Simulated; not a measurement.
Calculated with an electronic-structure code (gas phase, PBE0-D4/def2-TZVP geometries, no zero-point term in ΔE). CCSD(T)/CBS is the MP2 limit (def2-TZVPP, def2-QZVPP) plus CCSD(T) − MP2 in def2-TZVPP, frozen cores. DFT in def2-TZVPP. B3LYP here is the variant with VWN-RPA as its local correlation; programs differ in this. def2 core potentials past Kr. For Nb outer-core shells are correlated without core-valence functions, which leaves a few kJ/mol of doubt a bond. Each species was taken in one conformer, which may not be the lowest.

`C[Si]1(Cl)CC1` + `[CH3][Nb](=[NH])([NH2])[F]` → `C[N]=[Nb]([CH3])([NH2])[F]` + `Cl[SiH]1CC1`  (substitution at a C–Si bond)

Problem. Is it downhill or uphill in electronic energy at CCSD(T)/CBS, and by how much? (Estimate.)

Solution. The calculation gave: Uphill: ΔE = +14.8 kcal/mol.

Problem. What do these levels give: B3LYP-D4, ωB97X-V, ωB97M-V, B2PLYP, PBE, r2SCAN, PBE0, B3LYP, MP2/def2-TZVPP, CCSD/def2-TZVPP, CCSD(T)/def2-TZVPP, SCS-MP2/def2-QZVPP? (Estimate.)

Solution. The program gave: B3LYP-D4 13.9, ωB97X-V 14.9, ωB97M-V 16.1, B2PLYP 13.3, PBE 13.3, r2SCAN 14.9, PBE0 14.1, B3LYP 13.2, MP2/def2-TZVPP 13.2, CCSD/def2-TZVPP 14.5, CCSD(T)/def2-TZVPP 14.3, SCS-MP2/def2-QZVPP 13.0 kcal/mol.

Largest T1 diagnostic among the species: 0.020, so the coupled-cluster value is less sure than usual.

From PBE to PBE0 (25 % exact exchange), in def2-TZVPP and without D4, ΔE moves by +0.8 kcal/mol. The D4 term adds +0.7 kcal/mol with B3LYP and +0.4 kcal/mol with PBE0; it sums over pairs of atoms, weighted by their polarisabilities, and B3LYP, whose exchange is more repulsive, gets the larger term.

Wall times of runs on species here (9 to 14 atoms): PBE0-D4/def2-TZVPP single point (4 runs), 3 to 20 s each on 2 to 4 threads, plus one NVIDIA H100 GPU for one of the runs; PBE0-D4/def2-TZVP vibrational analysis (3 runs), 2.7 to 3.1 min each on 2 to 4 threads, plus one NVIDIA H100 GPU for one of the runs. They ran on Arm Neoverse V1 or Arm Neoverse V2 (where recorded). Some hosts and some GPUs were shared, and the program was a development build.
